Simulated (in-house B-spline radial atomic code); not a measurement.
A calculation on Es6+: its settings, and results tabulated from the run. Method: scalar-relativistic (X2C) B3LYP, spin-polarised, spherical fractional occupations, exact exchange averaged over the configuration, Fermi nucleus of rms radius 5.85048 fm. Calculated with a B-spline radial code for spherical atoms.

Command:
```bash
python run_scf.py task.json out
```
Settings (nuclear radius in fm, mass in u):
```
Z                99
configuration    [Rn] 5f7
hamiltonian      x2c
method           b3lyp
spin_polarised   True
nucleus          fermi
rms_radius       5.85048
atomic_mass      252.08298
speed_of_light   137.035999084
exact_exchange   averaged over the configuration
```

Output (hartree, bohr):
```
 radial grid: 68 intervals, B-splines of order 8, outer radius 28.6567 bohr

 iter        energy (Eh)    residual
    1      -33806.889275    1.94e+00
    2      -33824.317881    7.06e-01
    3      -33833.076368    1.94e-01
    4      -33833.583540    6.59e-02
    5      -33833.628828    1.96e-02
    6      -33833.635983    4.38e-03
    7      -33833.636281    1.25e-03
    8      -33833.636327    9.90e-05
    9      -33833.636327    5.20e-06
   10      -33833.636327    1.96e-07

 total energy                    -33833.63633
 kinetic                           43311.6983
 electron-nucleus                 -88830.5475
 Hartree                           12241.7123
 exact exchange                     -109.3773
 exchange-correlation               -447.1221

 orbital      occ     eigenvalue          <r>       <r^2>       <1/r>       r_max
 1s up      1.000     -5092.8790    0.0112085 0.000184538     166.887    0.005948
 1s down    1.000     -5092.8792    0.0112085 0.000184538     166.887    0.005948
 2s up      1.000      -983.5807    0.0500292  0.00304415     40.4513     0.04272
 2s down    1.000      -983.5789    0.0500289  0.00304411     40.4515     0.04272
 2p up      3.000      -803.5008    0.0477507  0.00281795     27.4186     0.03656
 2p down    3.000      -803.4989    0.0477502  0.00281789     27.4188     0.03656
 3s up      1.000      -257.2499     0.131426   0.0199451     14.0512      0.1224
 3s down    1.000      -257.1997     0.131415    0.019942      14.053      0.1224
 3p up      3.000      -207.7806     0.136731   0.0218284     10.6681      0.1262
 3p down    3.000      -207.7259     0.136718   0.0218247     10.6694      0.1262
 3d up      5.000      -165.9626     0.126135    0.018598     9.49481       0.104
 3d down    5.000      -165.9130     0.126116   0.0185925     9.49619       0.104
 4s up      1.000       -71.0178     0.283879   0.0911535      5.8774      0.2719
 4s down    1.000       -70.9865     0.283916   0.0911697     5.87532      0.2719
 4p up      3.000       -54.7519     0.307276    0.107398     4.71869      0.2924
 4p down    3.000       -54.7250     0.307267    0.107376     4.71788      0.2924
 4d up      5.000       -38.9673     0.319573    0.117514     4.16484      0.2964
 4d down    5.000       -38.9365     0.319481    0.117414     4.16486      0.2965
 5s up      1.000       -18.9298     0.579107    0.374955     2.60566       0.555
 5s down    1.000       -18.7725     0.577235    0.372583     2.61818      0.5538
 5p up      3.000       -13.6731     0.650614    0.474935     2.13485      0.6166
 5p down    3.000       -13.4712      0.64832    0.471744     2.14532      0.6149
 4f up      7.000       -23.4383     0.310075    0.111722     3.80543      0.2536
 4f down    7.000       -23.3808      0.31009    0.111685     3.80424      0.2539
 5d up      5.000        -8.2711     0.750838    0.638646     1.77708      0.6901
 5d down    5.000        -8.0161     0.748864    0.635848     1.78423      0.6876
 6s up      1.000        -5.1693      1.21186     1.63353     1.13843       1.137
 6s down    1.000        -5.0107      1.22502     1.66912     1.12062       1.143
 6p up      3.000        -3.7146       1.4348     2.29344    0.915116       1.328
 6p down    3.000        -3.6015      1.45743     2.36519     0.89557       1.342
 5f up      7.000        -3.3341     0.982799     1.12772     1.31852      0.8204
```

Time taken, with all properties: 3 s on 1 thread of AMD EPYC 7571, with other jobs on the host.

One-electron X2C: radii and densities carry no picture-change correction, so inner-shell <1/r> comes out high (for 1s by about 2 % at Z = 33, 5 % at 54, 10 % at 75, 30 % at 118) and <r> low.
